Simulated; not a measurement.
The numbers below are computed, except where a source is named.
Tl V, 77 electrons, occupied as [Xe] 4f14 5d9. Level of theory: scalar-relativistic Kohn-Sham, PBE, spin-polarised, spherical densities, point nucleus; open shells are filled with parallel spins first (spin-orbit coupling, left out, can overturn this in heavy ions) (a radial shooting solver on a logarithmic mesh with Libxc functionals).

Unscreened Slater integrals over Kohn-Sham orbitals (hartree). They are taken over the spin-up orbitals.

integral      value
F0(5d,5d)   0.69574
F2(5d,5d)   0.36660
F4(5d,5d)   0.24547
F0(5d,5p)   0.77587
F2(5d,5p)   0.39362
G1(5d,5p)   0.47935
G3(5d,5p)   0.29880
F0(5d,4f)   0.89241
F2(5d,4f)   0.21706
F4(5d,4f)   0.10205
G1(5d,4f)  0.067202
G3(5d,4f)  0.065705
G5(5d,4f)  0.053290
F0(5p,5p)   0.89896
F2(5p,5p)   0.48575
F0(5p,4f)    1.1081
F2(5p,4f)   0.34304
G2(5p,4f)   0.12337
G4(5p,4f)   0.10656
F0(4f,4f)    1.9529
F2(4f,4f)   0.97843
F4(4f,4f)   0.62500
F6(4f,4f)   0.45297

Derived for the open shells (J is the average intra-shell exchange parameter used in DFT+U). 5d: Racah B = F2/49 - 5 F4/441 = 0.004698 hartree, C = 35 F4/441 = 0.01948 hartree, C/B = 4.15, F4/F2 = 0.670, J = (F2 + F4)/14 = 0.04372 hartree.

The run behind this took 0.39 s of wall time on one thread (processor not recorded).
